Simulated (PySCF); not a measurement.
Species: C2H9NO2Si2.
Atom-mapped SMILES: `[CH3:1][C:2](=[O:3])[O:4][SiH2:5][NH:6][SiH3:7]` (hydrogens: H8, H9, H10 on C1; H11, H12 on Si5; H13 on N6; H14, H15, H16 on Si7)

Torsions of this conformer, `[CH3:1][C:2](=[O:3])[O:4][SiH2:5][NH:6][SiH3:7]`: C1–C2–O4–Si5 179°, C2–O4–Si5–N6 -179°, O4–Si5–N6–Si7 83°.

The closed-shell ground state was solved at several levels (PySCF, density fitting, gas phase, non-relativistic). Isolated species at its PBE0-D3(BJ)/def2-SVP geometry (one conformer only).

```
              level  basis functions  HOMO (eV)  LUMO (eV)  gap (eV)  dipole (D)
CAM-B3LYP/def2-SVPD              226      -9.22       0.77      9.99        2.40
      PBE0/pcSseg-1              178      -7.78       0.15      7.93        2.37
```

**Question.** Estimate the row for KT3/pcSseg-1, a basis of 178 functions; the other rows only guide the guess.

**Answer.** HOMO -6.36 eV, LUMO -0.89 eV, gap 5.47 eV, dipole 2.27 D.

**Question.** Over all these levels, which gives the widest orbital gap and which the narrowest?

**Answer.** CAM-B3LYP/def2-SVPD (range-separated hybrid) has the widest, 9.99 eV, and KT3/pcSseg-1 (GGA) the narrowest, 5.47 eV. Functional and basis both differ between the two, so the spread mixes both effects.

**Question.** How far do the dipole and the HOMO energy spread over the levels?

**Answer.** The dipole runs from 2.27 to 2.40 D (mean 2.35 D) and the HOMO from -9.22 to -6.36 eV.

Wall times with 16 atoms in the input: KT3/pcSseg-1 NMR shielding, 63 s; PBE0/pcSseg-1 NMR shielding, 83 s; TDDFT CAM-B3LYP/def2-SVPD, 8.1 min. They ran on one thread of Intel Xeon at 2.5 GHz. This isn't a like-for-like benchmark. The hosts were shared with other jobs.
